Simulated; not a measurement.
Species: Ra LXXVII. Configuration: [Ne] 3s2 (the NIST ground configuration).

Calculated with a radial shooting solver on a logarithmic mesh with Libxc functionals: Dirac Kohn-Sham, PBEsol, spin-unpolarised, spherical densities, finite nucleus; Fermi nuclear charge, rms radius 5.7211 fm.

Energy parts (eV):
part                       energy
total                  -467419.71
kinetic                 588793.85
electron-nucleus      -1083934.78
Hartree                  32636.18
exchange-correlation     -4914.96

Orbitals (lengths in bohr, moments of r in powers of bohr; <r^-3> diverges for s and p1/2):
orbital	occ.	eigenvalue (eV)	<1/r>	<r^2>	<r^-3>
1s1/2	2	-111266.8	113.4	0.0002961	-
2s1/2	2	-26068.81	28.81	0.004281	-
2p1/2	2	-25484.99	28.72	0.002962	-
2p3/2	4	-22319.18	21.96	0.004062	31100
3s1/2	2	-10682.00	11.50	0.02419	-

The highest occupied level is 3s1/2 at -10682.0 eV. Summed over all electrons, <r^2> = 0.07970 bohr^2, which gives a Langevin (diamagnetic) susceptibility term of -0.0631 x 10^-6 cm^3/mol. For comparison, the ionisation energy in NIST's Atomic Spectra Database is 10720 eV (theoretical). In exact Kohn-Sham theory the highest level is minus the ionisation energy, but local and semilocal functionals leave it too shallow, through self-interaction and a potential that decays too fast; potentials with the right tail come closer. The electron density at the nucleus is 4.409e+06 e/bohr^3.

Time and hardware: the run behind this took 0.04 s of wall time on one thread (processor not recorded).
